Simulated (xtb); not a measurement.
CN, charge -1, singlet, from a rough starting geometry (a state made from the parent by changing its charge); GFN2-xTB (xtb).

xtb was given this input:
```
$ xtb mol.xyz --gfn 2 --chrg -1 --opt vtight --json

# file mol.xyz
2

C      0.03218942    -0.00421067    -0.58758608
N     -0.03012750     0.01322966     0.61155084
```

What the program printed (banner, timings and long lists left out):

```
   ID    Z sym.   atoms
    1    6 C      1
    2    7 N      2

           -------------------------------------------------
          |                Calculation Setup                |
           -------------------------------------------------

           -------------------------------------------------
          |                 G F N 2 - x T B                 |
           -------------------------------------------------

          ...................................................
          :                      SETUP                      :
          :.................................................:
          :  # basis functions                   8          :
          :  # atomic orbitals                   8          :
          :  # shells                            4          :
          :  # electrons                        10          :
          :  max. iterations                   250          :
          :  Hamiltonian                  GFN2-xTB          :
          :  restarted?                      false          :
          :  GBSA solvation                  false          :
          :  PC potential                    false          :
          :  electronic temp.          300.0000000     K    :
          :  accuracy                    1.0000000          :
          :  -> integral cutoff          0.2500000E+02      :
          :  -> integral neglect         0.1000000E-07      :
          :  -> SCF convergence          0.1000000E-05 Eh   :
          :  -> wf. convergence          0.1000000E-03 e    :
          :  Broyden damping             0.4000000          :
          :  net charge                         -1          :
          :  unpaired electrons                  0          :
          ...................................................

 iter      E             dE          RMSdq      gap      omega  full diag
   1     -5.1658949 -0.516589E+01  0.117E+01    4.62       0.0  T
   2     -5.1594779  0.641695E-02  0.847E+00    4.47       1.0  T
   3     -5.1317757  0.277023E-01  0.543E+00    4.36       1.0  T
   4     -5.1824213 -0.506456E-01  0.876E-01    4.37       1.0  T
   5     -5.1825164 -0.951209E-04  0.330E-01    4.42       1.0  T
   6     -5.1826246 -0.108161E-03  0.337E-02    4.43       2.1  T
   7     -5.1826244  0.142096E-06  0.189E-02    4.42       3.7  T
   8     -5.1826250 -0.627142E-06  0.289E-03    4.42      24.5  T
   9     -5.1826251 -0.159303E-07  0.406E-04    4.42     174.2  T
[...]
         :: total energy              -5.113618362907 Eh    ::
 * total energy  :    -5.1136184 Eh     change       -0.3375078E-13 Eh
 * total energy  :    -5.1136194 Eh     change       -0.1013257E-05 Eh
 * total energy  :    -5.1136194 Eh     change       -0.4059599E-08 Eh
   *** GEOMETRY OPTIMIZATION CONVERGED AFTER 3 ITERATIONS ***
         :: total energy              -5.113619380231 Eh    ::
[...]
         2        2.0000           -0.1407402              -3.8297
         3        2.0000           -0.0846969              -2.3047
         4        2.0000           -0.0846969              -2.3047
         5        2.0000           -0.0070452              -0.1917 (HOMO)
         6                          0.1557285               4.2376 (LUMO)
         7                          0.1557285               4.2376
         8                          1.0361406              28.1948
      -------------------------------------------------------------
                  HL-Gap            0.1627737 Eh            4.4293 eV
             Fermi-level            0.0743417 Eh            2.0229 eV

     #   Z          covCN         q      C6AA      α(0)
     1   6 C        0.910    -0.382    49.512    11.775
     2   7 N        0.910    -0.618    37.175     8.819

 Mol. C6AA /au·bohr⁶  :        171.754187
 Mol. C8AA /au·bohr⁸  :       4400.829338
 Mol. α(0) /au        :         20.593996

Wiberg/Mayer (AO) data.
largest (>0.10) Wiberg bond orders for each atom

 ---------------------------------------------------------------------------
     #   Z sym  total        # sym  WBO       # sym  WBO       # sym  WBO
 ---------------------------------------------------------------------------
     1   6 C    2.846 --     2 N    2.846
     2   7 N    2.846 --     1 C    2.846
 ---------------------------------------------------------------------------

Topologies differ in total number of bonds
Writing topology from bond orders to xtbtopo.mol

molecular dipole:
                 x           y           z       tot (Debye)
 q only:        0.012      -0.012      -0.289
   full:        0.008      -0.011      -0.216       0.551
molecular quadrupole (traceless):
                xx          xy          yy          xz          yz          zz
 q only:        0.644       0.002       0.649       0.100      -0.032      -1.293
  q+dip:        0.866       0.002       0.872       0.135      -0.041      -1.738
   full:        1.616       0.004       1.628       0.252      -0.074      -3.244

optimized geometry written to: xtbopt.xyz

           -------------------------------------------------
          | TOTAL ENERGY               -5.113619380231 Eh   |
          | GRADIENT NORM               0.000075325742 Eh/α |
          | HOMO-LUMO GAP               4.429297700599 eV   |
           -------------------------------------------------

normal termination of xtb
```
